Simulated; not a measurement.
## One elementary step

Start structure (C₃H₇AlCl₂, closed shell), relaxed at PBE0-D4/def2-TZVP:

```xyz
13
angstrom
Al -0.4951 -0.9374 0.0412
C 0.7969 -1.0007 1.4864
Cl -0.1401 -2.1318 -1.6741
Cl -2.5436 -0.6266 0.4936
C -0.3223 1.0829 -1.5511
C 0.0643 1.4985 -0.3415
H 1.8233 -0.9154 1.1205
H 0.6264 -0.2222 2.2340
H 0.7132 -1.9664 1.9957
H -1.3720 1.0271 -1.8205
H 0.3958 0.8019 -2.3120
H 1.1129 1.5833 -0.0791
H -0.6596 1.8066 0.4068
```

The step: CH₃AlCl₂ ([CH3][Al]([Cl])[Cl]) + C₂H₄ (C=C) → C₃H₇AlCl₂ ([CH3][CH2][CH2][Al]([Cl])[Cl]); bonds formed: Al1–C5, C2–C6; bonds broken: Al1–C2. Program: an electronic-structure code. Basis: def2-TZVPP and def2-QZVPP. Cores are frozen in the correlated methods. Extrapolation: Hartree–Fock as exp(−7.88 √X), correlation as X^−2.97. Energies below are by CCSD(T) at an estimated basis limit (MP2 extrapolated from triple and quadruple zeta, plus CCSD(T) − MP2 in triple zeta).

Q: What are the electronic barrier and the energy of the step, from the start structure to the end structure? (Judge from chemistry; the value comes from the calculation.)

A: By the calculation: Barrier 123.8 kJ/mol; step energy -47.7 kJ/mol (downhill); reverse barrier, their difference, 171.5 kJ/mol. Barrier and step energy count from the start structure, the reverse barrier from the end structure.

The saddle point: One imaginary mode of 468i cm⁻¹.
| pair | start (Å) | saddle (Å) | end (Å) |
| --- | --- | --- | --- |
| Al1–C5 | 2.58 | 2.01 | 1.94 |
| C2–C6 | 3.18 | 2.14 | 1.52 |
| Al1–C2 | 1.94 | 2.09 | 3.32 |

Zero-point energy (harmonic, PBE0-D4): ZPE is 243.1 kJ/mol at the start and 245.1 kJ/mol at the saddle, so the barrier goes from 123.8 to 125.8 kJ/mol.

T1 diagnostic: at most 0.013.

Labels in which every atom is bracketed show which atoms are joined, not bond orders.

For scale, one of the runs: CCSD(T)/def2-TZVPP, 317 basis functions, launched by `dft run in.yaml --threads 8 --pin off --events-out ev --progress --plain --max-ram 19148MiB`. Time: 7.1 min of wall clock on 8 CPU threads of an Intel Xeon; the host was shared. Peak host memory: 11 GiB.
